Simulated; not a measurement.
Isolated molecules relaxed with PBE0-D4/def2-TZVP; ΔE leaves out vibrations. CCSD(T)/CBS is the MP2 limit (def2-TZVPP, def2-QZVPP) plus CCSD(T) − MP2 in def2-TZVPP, frozen cores. This one scheme is used for every species. DFT in def2-TZVPP. For Ge outer-core shells are correlated without core-valence functions, which leaves a few kJ/mol of doubt a bond. Scalar relativity is left out up to krypton. Each species was taken in one conformer, which may not be the lowest.

`CC(C)(C)[O][Ge][O]C(C)(C)C` + HCl → `CC(C)(C)[O][Ge][Cl]` + tert-butanol  (ligand exchange at a Ge–O bond)

```csv
level,ΔE (kJ/mol)
PBE-QIDH,-55.9
revPBE,-66.4
r2SCAN,-56.9
MP2/def2-SVP,-44.4
```

(1) What does CCSD(T)/CBS give? (Best estimate.)

Largest T1 diagnostic among the species: 0.013.

Results:

(1) The calculation gave: -49.1 kJ/mol. The listed levels differ from it by -6.8, -17.3, -7.8, 4.7 kJ/mol.

Leaving LDA and LC-ωPBE aside and taking each functional with its dispersion term where it has one, the values, not all of them listed here, spread over 6.1 kJ/mol, from HSE06-D4 to revPBE-D4. LDA lies +10.2 kJ/mol from PBE without D4. In def2-TZVPP, CCSD(T) changes the Hartree–Fock value by +25.2 kJ/mol (the triples alone add +3.0 kJ/mol) and MP2 changes it by +25.4 kJ/mol. The D4 term adds +8.0 kJ/mol with B3LYP and +4.9 kJ/mol with PBE0; it sums over pairs of atoms, weighted by their polarisabilities, and B3LYP, whose exchange is more repulsive, gets the larger term.

B3LYP here is the variant with VWN-RPA as its local correlation; programs differ in this.

CCSD(T)/CBS has its own doubt, a few kJ/mol and more with outer-core shells, so smaller differences from it don't rank the levels.

Wall-clock times of runs on species here (2 to 16 atoms): CCSD(T)/def2-QZVPP single point, 0.95 s on 2 threads; PBE0-D4/def2-TZVP vibrational analysis (2 runs), 1.5 s to 2.3 min each on 2 to 4 threads, plus one NVIDIA H100 GPU for one of the runs. The processor was AMD EPYC 7R13 (where recorded). Some hosts and some GPUs were shared, and the program was a development build.
